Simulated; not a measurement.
Basis sets compared for InH2(nPr) (C₃H₉In). The state is a singlet with charge 0. Geometry PBE-D4/def2-SVP. The program on 2 threads of Intel Xeon Platinum 8488C on a shared host; times are rough, and most runs start from earlier orbitals.

```csv
atom,x (Å),y (Å),z (Å)
C1,0.508,-0.594,0.185
C2,-0.419,0.611,-0.044
C3,-0.265,1.697,1.029
In4,0.293,-2.146,-1.361
H5,-0.818,-3.487,-1.140
H6,1.197,-2.036,-2.862
H7,1.570,-0.267,0.194
H8,0.301,-1.060,1.172
H9,-1.481,0.280,-0.070
H10,-0.223,1.062,-1.043
H11,0.774,2.087,1.055
H12,-0.944,2.556,0.846
H13,-0.493,1.295,2.038
```

In the def2 sets In takes a core potential; there is no spin–orbit coupling. Another isomer (singlet) lies 0.55 eV lower at PBE0-D4/def2-TZVP; other spin states weren't run for this one.

Binding counts from free atoms (C triplet, In doublet, H doublet) in the same basis, without a counterpoise term.

```csv
level,functions,energy (Eh),HOMO (eV),LUMO (eV),binding per atom (eV),wall time
PBE-D4/def2-SVP,113,-309.5640,-5.93,-2.29,3.58,1.4 s
PBE0-D4/def2-SVP,113,-309.5935,-7.06,-1.56,3.56,1.5 s
```

(1) Estimate the rows for PBE-D4/def2-TZVP (with forces), PBE0-D4/def2-TZVP.

Results:

(1) 
| level | functions | energy (Eh) | HOMO (eV) | LUMO (eV) | binding per atom (eV) | wall time |
| --- | --- | --- | --- | --- | --- | --- |
| PBE-D4/def2-TZVP (with forces) | 197 | -309.7038 | -5.97 | -2.34 | 3.56 | 2.8 s |
| PBE0-D4/def2-TZVP | 197 | -309.7278 | -7.06 | -1.60 | 3.53 | 3 s |
